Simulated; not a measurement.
Values are calculated unless marked as measured or tabulated.
Valence configurations of Ts I (all share [Rn]). Code: a radial shooting solver on a logarithmic mesh with Libxc functionals. Model: Dirac Kohn-Sham, PBEsol, spin-unpolarised, spherical densities, point nucleus; open shells fill j = l - 1/2 first. Energies are relative to 5f14 6d10 7s2 7p5; eigenvalues in eV.

valence                E (eV)  e(5f5/2)  e(5f7/2)  e(6d3/2)  e(6d5/2)  e(7p1/2)
5f14 6d10 7s2 7p5       0.000   -141.32   -132.19   -33.338   -27.115   -12.243
5f14 6d10 7s1 7p6      20.088   -144.09   -134.95   -35.777   -29.464   -13.720
5f13.5 6d10 7s1.5 7p6  75.682   -149.12   -139.89   -37.329   -30.799   -14.043
5f14 6d10 7s1.5 7p5.5   9.924   -142.72   -133.59   -34.576   -28.308   -12.996
5f14 6d9 7s2 7p6       23.895   -146.31   -137.17   -37.148   -30.707   -14.137

A standard periodic table (an extrapolation for this element) lists [Rn] 5f14 6d10 7s2 7p5 as the ground configuration; this level of theory agrees among the configurations tried. The energies are those of spherical spin-averaged densities, not of single terms.

Timing: 5 timed runs behind this took 0.23 s of wall time each, on one thread (processor not recorded).
